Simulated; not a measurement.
The same redistribution along the group B, Ga, In.

Isolated molecules relaxed with PBE0-D4/def2-TZVP; ΔE leaves out vibrations. CCSD(T)/CBS is the MP2 limit (def2-TZVPP, def2-QZVPP) plus CCSD(T) − MP2 in def2-TZVPP, frozen cores. This one scheme is used for every species. Functionals use def2-TZVPP. Elements past krypton have def2 core potentials. For Ga, Ge, In outer-core shells are correlated without core-valence functions, which leaves a few kJ/mol of doubt a bond. Scalar relativity is left out up to krypton. Each species was taken in one conformer, which may not be the lowest.

| reaction | r2SCAN-D4 (eV) | ωB97X-V (eV) |
| --- | --- | --- |
| `NBO` + `[CH3][Ge]([F])([F])[Cl]` → `OBF` + `[CH3][Ge]([NH2])([F])[Cl]` | 0.16 | 0.15 |
| `[NH2][GaH][OH]` + `[CH3][Ge]([F])([F])[Cl]` → `[OH][GaH][F]` + `[CH3][Ge]([NH2])([F])[Cl]` | 0.00 | 0.00 |
| `[NH2][InH][OH]` + `[CH3][Ge]([F])([F])[Cl]` → `[OH][InH][F]` + `[CH3][Ge]([NH2])([F])[Cl]` | -0.05 | -0.05 |

(1) Give the CCSD(T)/CBS values in the same order. (Estimate.)

Largest T1 diagnostic: 0.017, for `[OH][InH][F]`.

## Answers

(1) Computed: 0.10, 0.03, -0.04 eV.

Wall times of runs on species here (5 to 10 atoms): PBE0-D4/def2-TZVPP single point (8 runs), 1.5 to 7.5 s each; PBE0-D4/def2-TZVP vibrational analysis (7 runs), 33 s to 5 min each. They ran on 2 to 4 threads of AMD EPYC 7R13 (where recorded). Some hosts were shared with other jobs. The program was a development build.
